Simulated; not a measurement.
Someone proposes this structure and relaxes it. WF6, start shape: trigonal prismatic.

```xyz
7

W      0.0000     0.0000     0.0000
F      1.7281     0.0000     1.5022
F     -0.8641     1.4966     1.5022
F     -0.8641    -1.4966     1.5022
F      1.7281     0.0000    -1.5022
F     -0.8641     1.4966    -1.5022
F     -0.8641    -1.4966    -1.5022
```
Charge 0, spin multiplicity 1.

The numbers are results of B3LYP (VWN5)/def2-TZVP with def2 ECPs, restricted, not measurements.

After 6 energy evaluations the energy has fallen by 10.84 eV and the intended bonds are there, in a shape that is trigonal prismatic. The end point (D3h): first-order saddle, 105i cm⁻¹. The lowest imaginary mode moves all six F atoms equally, twisting the two F3 triangles against each other about the threefold axis. The symmetry of the start probably held the run here.
Followed downhill from there, the structure relaxes by a further 0.69 eV and now the bonds are those of the previous point, in a shape that is octahedral (now against before: sorted bond angles differing by up to 46°). The end point (Oh): minimum.

Final distances W1–F2 1.846 Å, W1–F3 1.846 Å, W1–F4 1.846 Å, W1–F5 1.846 Å, W1–F6 1.846 Å, W1–F7 1.846 Å; angles at W1 90, 90, 90, 90, 90, 90, 90, 90, 90, 90, 90, 90, 180, 180, 180°.

Spin–orbit coupling is left out, which matters for heavy atoms. Bonds are judged by distance (1.2 times the sum of covalent radii, 1.32 for bridging hydrogen, 1.5 where pieces are held stiffly; atoms across a flat four-ring of two O, N, S or halogen bridges, and doubly bridged s-block atoms, are not joined).
